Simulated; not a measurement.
Born–Oppenheimer molecular dynamics of H₃NOSiZn (7 atoms, charge 0, multiplicity 1). It starts at the highest image of a converged band. Of that band: The profile has 2 maxima (images 2, 5) with wells between them (image 3): this band takes more than one step, which may be the mechanism or a detour left from its start path. Neighbouring images differ by up to 2.6 eV, so the band resolves the path poorly. A vibrational analysis at the climbing image gives one clearly imaginary mode, 1543i cm⁻¹: a first-order saddle point.

The calculation used RKS PBE0-D4/def2-SVP.

```json
{
  "ensemble": "NVE (velocity Verlet)",
  "time step": "0.5 fs",
  "steps asked": "200",
  "starting velocities drawn for": "300 K",
  "seed": "10652"
}
```

First frame:

```xyz
7
Properties=species:S:1:pos:R:3
N -0.224 1.002 -0.353
Si 0.938 -0.434 -0.535
O 0.233 -1.769 -0.097
Zn -0.756 -2.687 1.482
H -1.181 1.017 0.022
H -0.025 1.843 -0.898
H 1.076 0.961 0.332
```

How far do the bonds stretch over the last three quarters of this one trajectory? (Pairs bonded in most of those frames.)


| bond | mean (Å) | spread (Å) | shortest | longest |
| --- | --- | --- | --- | --- |
| N1–Si2 | 1.739 | 0.108 | 1.57 | 1.88 |
| N1–H5 | 1.025 | 0.022 | 0.99 | 1.06 |
| N1–H6 | 1.025 | 0.015 | 0.99 | 1.05 |
| Si2–O3 | 1.573 | 0.071 | 1.46 | 1.70 |
| Si2–H7 | 1.613 | 0.164 | 1.32 | 1.85 |
| O3–Zn4 | 2.120 | 0.106 | 1.94 | 2.32 |

Mean temperature of the second half: 2078 K. The conserved energy stayed within 0.7 meV per atom of its start (net change -0.32 meV per atom), so the integration is sound. The system heated up, since it started high on the potential surface and ran downhill. A run of 0.1 ps of so small a system gives no equilibrium averages. The orbitals stay closed-shell, which can raise the energy where a bond breaks towards radicals; this wasn't checked here.

Run time: 7.4 min on 2 threads of Arm Neoverse V2, with other jobs on the host, peak memory 0.19 GiB.
